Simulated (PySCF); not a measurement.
Question: What does the PBE0-D3(BJ)/def2-SVP structure of `Br[SiH]1CCC1` look like in three dimensions?

Answer: 
Z-matrix in Å and degrees, rows numbered from 1:
```
Br
Si  1  2.2317
C   2  1.8831  1  118.71
C   3  1.5547  2   85.87  1   136.29
C   4  1.5557  3  101.37  2   -22.77
H   2  1.4920  1  106.91  3  -133.18
H   3  1.0984  2  121.94  1  -104.01
H   3  1.1017  2  110.18  1    25.23
H   4  1.1021  3  114.28  2  -146.15
H   4  1.1020  3  110.07  2    93.68
H   5  1.1012  2  111.01  1   -24.35
H   5  1.0987  2  121.30  1   105.19
```

The 4-membered ring Si2–C3–C4–C5 has internal angles of 79.4° to 101.4°; it is puckered, 0.15 Å rms from its mean plane, widest ring torsion 23°. Si2 (SiH silicon) has angles from 79.4° to 119.3°.

Computed with PBE0-D3(BJ)/def2-SVP geometry optimisation, gas phase in PySCF.

Point group: Cs (every atom within 0.08 Å of its image). Stationary, but not proved a minimum. One conformer, not necessarily the lowest (Br1–Si2–C3–C4 136°, Si2–C3–C4–C5 -23°, C3–C4–C5–Si2 23°, Br1–Si2–C5–C4 -136°).

Timing: the PBE0-D3(BJ)/def2-SVP geometry optimisation behind this (12 atoms in its input) took 92 s (wall time) on one thread of Intel Xeon Platinum 8488C, with a peak memory of 0.54 GiB. The host was shared with other jobs.
